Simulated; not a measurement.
Results at the PBE0-D4/def2-TZVP geometry: HOMO energy (B3LYP/def2-TZVPP) -6.08 eV; size of the dipole moment (B3LYP/def2-TZVPP) 1.00 D; size of the dipole moment (PBE/def2-TZVPP) 0.64 D.

Which molecule gave them?
A. `[CH3][Al]1[BH][NH]1`
B. `C[SiH2][Ga]([F])[Cl]`
C. `C=[C]1C[CH2][Zn]1`
D. `C=CN[CH2][GaH2]`

C. The others give `C=CN[CH2][GaH2]`: -6.39, 4.29, 4.25; `[CH3][Al]1[BH][NH]1`: -5.76, 1.87, 1.97; `C[SiH2][Ga]([F])[Cl]`: -8.15, 3.87, 3.76.

B3LYP here is the variant with VWN-RPA as its local correlation; programs differ in this.

Wall times of runs on species here: PBE0-D4/def2-TZVP vibrational analysis (2 runs), 91 s to 2.5 min each. They ran on 2 threads of AMD EPYC 7R13 or Arm Neoverse V2, plus one NVIDIA H100 GPU for one of the runs. Shared hosts and GPUs; development build.
